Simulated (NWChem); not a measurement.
```csv
,SMILES,formula,geometry optimised at
A,[OH][Sn]([OH])([OH])[SH],SnH4SO3,PBE0/def2-SVP
B,[In]([SH])([SH])[Cl],InH2S2Cl,PBE0/def2-SVP
C,[In]([OH])([OH])[SH],InH3SO2,PBE0/def2-SVP
D,[TeH][Bi]([Cl])[Cl],BiHTeCl2,PBE0/def2-SVP
```

Q: Rank by dipole moment, lowest first, as NWChem gives it at LDA (Slater exchange, PW92)/def2-SVP; def2 core potentials past Kr. Flexible species stand in one conformer each, which need not be the lowest.

A: C (0.59 D), A (0.87 D), B (3.06 D), D (3.36 D)
